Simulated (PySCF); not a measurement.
Molecule: SMILES C#[C][GeH2][NH][SiH3], C2H7GeNSi.

Bonds (- single, = double, # triple, : aromatic): C1#C2, C2-Ge3, Ge3-N4, N4-Si5. C1 carries H6; Ge3 carries H7, H8; N4 carries H9; Si5 carries H10, H11, H12.

Frames of a GFN2-xTB Langevin trajectory at 400 K; GIAO PBE0/pcSseg-1 shieldings in PySCF 2.14.0 with density-fitted response routines, gas phase, non-relativistic; equivalent atoms averaged within each frame.

Chemical shifts δ = σref − σ; TMS for $^{13}$C (186.93 ppm) and $^{29}$Si (349.16 ppm) and $^{1}$H (31.72 ppm); GeMe4 for $^{73}$Ge (1330.96 ppm); $^{15}$N (267.73 ppm) vs NH3, all at this level. The references are static minima.

How do the shifts (ppm) fluctuate along the trajectory?

## Answers


```csv
time (fs),C1,C2,Ge3,N4,Si5,H7/H8,H10/H11/H12,H6,H9
250,98.9,88.6,-137,-2.6,-44.5,5.99,5.68,1.88,-0.50
425,106.9,93.9,-124,-1.7,-56.3,5.61,5.10,3.06,-1.54
625,100.0,94.3,-111,-9.4,-53.4,4.78,5.08,1.83,-0.38
800,101.2,95.1,-115,0.8,-44.4,4.55,5.87,2.44,-0.67
1000,106.8,89.0,-117,0.1,-48.6,4.83,5.69,2.77,0.93
mean of frames,102.8,92.2,-121,-2.5,-49.4,5.15,5.48,2.40,-0.43
standard deviation,3.8,3.1,10,4.1,5.3,0.61,0.37,0.54,0.88
```

5 frames give an uncertainty of the mean of about the standard deviation over 2.2 at best, since frames this close in time may not be independent; classical motion lacks zero-point vibration, and the reference would need the same averaging.

Timing: 5 timed runs behind this (PBE0/pcSseg-1 NMR shielding; inputs of 12 atoms) took 32 to 56 s of wall time each (median 35 s), on one thread of Intel Xeon at 2.5 GHz. The hosts were shared with other jobs, which can slow a run.
